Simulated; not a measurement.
Consider the ligand exchange at the In–C bond: `N#[C][In]([F])[F]` + `CCO` → `CC[O][In]([F])[F]` + `C#N`.

Calculated with an electronic-structure code (gas phase, PBE0-D4/def2-TZVP geometries, no zero-point term in ΔE). CCSD(T)/CBS is the MP2 limit (def2-TZVPP, def2-QZVPP) plus CCSD(T) − MP2 in def2-TZVPP, frozen cores. This one scheme is used for every species. def2 core potentials past Kr. For In outer-core shells are correlated without core-valence functions, which leaves a few kJ/mol of doubt a bond. Each species was taken in one conformer, which may not be the lowest.

`N#[C][In]([F])[F]`:

Cartesian coordinates in Å:
```
N -0.641 0.680 -2.414
C -0.356 0.378 -1.340
In 0.157 -0.167 0.592
F -1.065 -0.987 1.823
F 1.905 0.096 1.339
```

`CCO`:

```xyz
9

C     0.776   -0.480   -0.039
C    -0.259    0.622    0.029
O    -1.539    0.200   -0.397
H     1.761   -0.105    0.250
H     0.842   -0.883   -1.052
H     0.523   -1.300    0.640
H     0.015    1.441   -0.639
H    -0.304    1.037    1.046
H    -1.815   -0.532    0.161
```

`CC[O][In]([F])[F]`:

```xyz
11

C     1.047    0.391    0.753
C    -0.446    0.432    0.983
O    -1.147   -0.593    0.302
In   -0.841   -0.917   -1.602
F     0.201    0.253   -2.744
F    -1.605   -2.425   -2.525
H     1.555    1.162    1.337
H     1.287    0.578   -0.302
H     1.455   -0.580    1.044
H    -0.664    0.281    2.046
H    -0.842    1.418    0.708
```

`C#N`:

```xyz
3

C    -0.023    0.003    0.012
N     0.984   -0.134   -0.519
H    -0.961    0.130    0.507
```

```csv
species,MP2/def2-SVP energy (Eh)
`N#[C][In]([F])[F]`,-480.93065
`CCO`,-154.44627
`CC[O][In]([F])[F]`,-542.29352
`C#N`,-93.08479
```

Problem. Work out ΔE.

Solution. ΔE = (-542.29352) + (-93.08479) − (-480.93065) − (-154.44627) = -0.00139 Eh = -3.6 kJ/mol. CCSD(T)/CBS gives -1.5 kJ/mol.

Largest T1 diagnostic among the species: 0.017.

The D4 term adds −5.9 kJ/mol with B3LYP and −3.3 kJ/mol with PBE0; it sums over pairs of atoms, weighted by their polarisabilities, and B3LYP, whose exchange is more repulsive, gets the larger term. From BLYP to BHLYP (50 % exact exchange), in def2-TZVPP and without D4, ΔE moves by +14.3 kJ/mol. In def2-TZVPP, CCSD(T) changes the Hartree–Fock value by −15.1 kJ/mol (the triples alone add −3.4 kJ/mol) and MP2 changes it by −17.5 kJ/mol.

B3LYP here is the variant with VWN-RPA as its local correlation; programs differ in this.

Wall-clock times of runs on species here (3 to 11 atoms): PBE0-D4/def2-TZVPP single point (4 runs), 0.3 to 4 s each on 2 to 4 threads; CCSD(T)/def2-QZVPP single point, 3.6 s on 2 threads; CCSD(T)/def2-SVP single point (4 runs), 0.25 to 19 s each on 2 to 4 threads; PBE0-D4/def2-TZVP relaxation (4 runs), 1.3 to 71 s each on 2 to 4 threads; CCSD(T)/def2-TZVPP single point (4 runs), 0.6 s to 9.4 min each on 2 to 4 threads; PBE0-D4/def2-TZVP vibrational analysis (4 runs), 3.6 s to 3.6 min each on 2 to 4 threads. The processor was Arm Neoverse V2 (where recorded). Some hosts were shared, so the times are rough. The program was a development build.
